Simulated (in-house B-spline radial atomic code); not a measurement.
The numbers below are computed, except where a source is named.
## C6 from the polarisability at imaginary frequency: Fr⁺

BP86 linear response of the closed shell [Xe] 4f14 5d10 6s2 6p6, from an all-electron radial atomic-structure program (B-spline basis); scalar-relativistic (spin-free one-electron X2C), finite nucleus, no spin-orbit coupling; shells from n = 4 respond.

The dispersion coefficient of two like species is C6 = (3/π) ∫ α(iu)² du from 0 to ∞.

| u (hartree) | α(iu) (bohr³) |
| --- | --- |
| 0 | 20.47 |
| 0.0849 | 20.06 |
| 0.198 | 18.48 |
| 0.339 | 15.7 |
| 0.566 | 11.46 |
| 0.849 | 7.844 |
| 1.27 | 4.933 |
| 1.98 | 2.806 |
| 2.83 | 1.742 |
| 4.24 | 0.9846 |
| 7.07 | 0.4528 |
| 14.1 | 0.1518 |

(1) Fit one oscillator, α(iu) = α(0)/(1 + u²/ω²), through u = 0.339 and estimate C6.

(2) How does that compare with the full integral?

Answers

(1) From α(0)/α(iu) − 1 = 20.47/15.7 − 1 = 0.3038, ω = u/√0.3038 = 0.6150 hartree (16.7 eV). London's formula gives C6 = (3/4) α(0)² ω = 0.75 × 20.47² × 0.6150 = 193.3 hartree·bohr⁶, and the oscillator holds f = α(0) ω² = 7.74 electrons, of a sum of oscillator strengths of 65.6.

(2) The program's quadrature over all excitations gives C6 = 211.6, so the single oscillator is off by -8.7 %. At the last point the fit gives α = 0.0389 against 0.152: higher excitations, and deeper shells where there are any, keep the true curve higher at large u.

Run time: the run behind this took 8.2 s of wall time on one thread of Arm Neoverse N1. The host was shared with other jobs, which can slow a run.
